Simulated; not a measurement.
`CBC[SiH2]F` + `O[SiH](F)F` → `F[SiH2]O[SiH](F)F` + `CBC`  (ligand exchange at the Si–C bond)

Isolated molecules relaxed with PBE0-D4/def2-TZVP; ΔE leaves out vibrations. CCSD(T)/CBS adds triple-zeta CCSD(T) − MP2 to the extrapolated MP2 energy (def2 sets, frozen cores). DFT in def2-TZVPP. One conformer a species, not always the lowest.

| level | ΔE (kJ/mol) | difference from CCSD(T)/CBS |
| --- | --- | --- |
| LDA (SPW92) | -88.3 | 17.5 |
| PBE-D4 | -89.5 | 16.3 |
| BHLYP-D4 | -117.3 | -11.5 |
| CAM-B3LYP-D4 | -111.8 | -6.0 |
| PBE-QIDH | -102.6 | 3.2 |
| r2SCAN | -103.0 | 2.8 |
| RPA@PBE/def2-TZVPP | -104.7 | 1.1 |
| CCSD(T)/def2-SVP | -99.5 | 6.3 |
| HF/def2-QZVPP | -134.2 | -28.4 |
| SCS-MP2/def2-QZVPP | -111.6 | -5.8 |
| CCSD(T)/CBS | -105.8 | 0 |

Largest T1 diagnostic among the species: 0.012.

From PBE to PBE0 (25 % exact exchange), in def2-TZVPP and without D4, ΔE moves by −6.0 kJ/mol. At CCSD(T), def2-SVP lies +6.3 kJ/mol from the extrapolated value and def2-TZVPP +0.5 kJ/mol.

CCSD(T)/CBS has its own doubt, a few kJ/mol and more with outer-core shells, so smaller differences from it don't rank the levels.

Wall times of runs on species here (6 to 13 atoms): PBE-D4/def2-TZVPP single point (4 runs), 1.6 to 3.1 s each; CCSD(T)/def2-TZVPP single point (4 runs), 24 s to 4.2 min each. They ran on 2 to 4 threads of Arm Neoverse V1 (where recorded). Some hosts were shared, and the program was a development build.
